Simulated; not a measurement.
Basis-set extrapolation for C$_{5}$H$_{6}$N$_{2}$, SMILES `Nc1cccnc1` (PBE0-D4/def2-TZVP geometry, frozen core). Multiplicity 1, RHF reference.

```tsv
	def2-TZVPP	def2-QZVPP
HF	-301.838760	-301.851799
MP2 correlation	-1.193264	-1.272009
CCSD(T) correlation	-1.274963	not run
```

Energies in hartree. Use E(X) = E(∞) + A·exp(−7.88·√X) for Hartree–Fock and E(X) = E(∞) + B·X^(−2.97) for correlation, with X = 3 and 4, and add CCSD(T) minus MP2 of the smaller set to the MP2 limit.

What is the CCSD(T) energy at the basis-set limit?

HF limit: -301.851799 + (-0.013039) × 0.13774 = -301.85359. MP2 limit: -1.272009 + (-0.078745) × 0.74074 = -1.33034. Higher-order term: -1.274963 − (-1.193264) = -0.08170. Total: -303.26563 hartree, 398.8 kJ/mol below CCSD(T)/def2-TZVPP.

Wall-clock time of a run on this molecule: PBE0-D4/def2-TZVP vibrational analysis, 1.8 min. It ran on one NVIDIA H100 GPU, with 2 threads of AMD EPYC 7R13. Shared host and GPU; development build.
